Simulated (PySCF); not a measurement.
C₂Cl₂O₂Pt, singlet, geometry from GFN2-xTB of the parent state (such geometries of metal compounds can be far from the true shape) (the multiplicity is a formal guess) (core potentials on Pt).

PySCF was given this input:
```python
from pyscf import gto, scf, dft

mol = gto.Mole()
mol.atom = '''
    Pt    0.064803   -0.014528    0.171957
    Cl    1.692558   -0.777757   -1.542031
    Cl   -2.242496    0.901044    0.082766
    O     1.278530    2.773399    0.230860
    C     0.843692    1.706942    0.279639
    O    -0.964771   -2.843739    0.601703
    C    -0.546326   -1.773607    0.509425
'''
mol.basis = 'def2-svp'
mol.ecp = {'Pt': 'def2-svp'}
mol.charge = 0
mol.spin = 0
mol.verbose = 5
mol.build()

mf = dft.RKS(mol)
mf.xc = 'm062x'
mf = mf.density_fit(auxbasis='def2-universal-jkfit')
mf.kernel()
```

**Question.** What total energy does DF-M062X/def2-SVP (PySCF) give?

**Answer.** -1265.7510 Eh

**Question.** Predict the HOMO energy from DF-M062X/def2-SVP.

**Answer.** -9.02 eV

**Question.** What is the computed dipole moment (DF-M062X/def2-SVP)?

**Answer.** 2.82 D

**Question.** Give the nuclear repulsion energy at the level DF-M062X/def2-SVP.

**Answer.** 479.0882 Eh

**Question.** Predict the HOMO-LUMO gap from DF-M062X/def2-SVP.

**Answer.** 5.26 eV
